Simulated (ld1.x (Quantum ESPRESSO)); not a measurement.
revPBE ultrasoft dataset for europium (Eu), scalar-relativistic all-electron reference.

europium, ultrasoft, made with ld1.x (Quantum ESPRESSO) 7.5 (revPBE, scalar-relativistic). Core [Kr], reference 4d10 4f7 5s2 5p6 5d0 6s2 6p0. Waves: 5s (bound): rcut 1.95, rcutus 2.15 bohr; 6s (bound): rcut 1.95, rcutus 2.15 bohr; 5p (bound): rcut 2.15, rcutus 2.60 bohr; 6p (bound, empty): rcut 2.15, rcutus 2.60 bohr; 4d (bound): rcut 0.95, rcutus 1.05 bohr; 5d (bound, empty): rcut 0.95, rcutus 1.05 bohr; 4f (bound): rcut 1.45, rcutus 1.75 bohr; 4f channel at 0.9 Ry: rcut 1.45, rcutus 1.75 bohr. Local part: all-electron potential smoothed inside 1.40 bohr (lloc = -1). Core correction: none. Augmentation charge: PSQ, inside the norm-conserving radii.

All-electron outer shells of the reference configuration (revPBE, scalar-relativistic, ld1.x):

```csv
shell,level (eV),outermost node (bohr),outermost maximum (bohr)
4s,-347.06,0.29,0.53
4p,-258.35,0.30,0.55
4d,-134.83,0.27,0.57
5s,-44.66,0.67,1.23
5p,-23.77,0.72,1.41
6s,-3.58,1.67,3.65
4f,-2.69,–,0.60
5d,-1.51,0.82,2.13
6p,-1.19,2.02,4.93
```

What the tests gave:

```json
{
  "Configuration tests": "test run stopped at test 2 of 7 (negative rho)",
  "Lowest eigenvalue of the overlap operator": "-0.30 (p channel); it is negative, so in a basis up to 400 Ry S is not positive definite and the file is unfit for use",
  "Density cutoff estimated by the generator": "671 Ry"
}
```

The ghost test of this file was not conclusive. Its overlap operator is not positive definite in a basis up to 400 Ry (lowest eigenvalue s -0.06, p -0.30), so the file is unfit for use: the generalised eigenproblem breaks down once the basis is large enough, and its test numbers describe a broken file.

Generation and tests took about 1.8 s on one core of a shared server CPU.
